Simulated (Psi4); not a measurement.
Input for Psi4:
```
memory 2 GB

molecule {
0 2
  Si    1.03583218   -0.57410564    0.02759601
  Si   -0.91279373    0.45080866   -0.02322225
  H     2.01510290    0.57473686    0.02004404
  H    -1.72650590    1.69062149   -0.06058800
  H    -2.01113526   -0.53920072   -0.02068878
}

set basis pcseg-1
set reference uhf
set freeze_core true

energy('mp2')
print_variables()
```

Task: What does this run give for the total energy, MP2 correlation energy?

Result: 
```yaml
total_energy: -579.5847 Eh
MP2 correlation energy: -0.1621 Eh
```

These values belong to the state on which the SCF converged, which isn't shown to be the lowest.
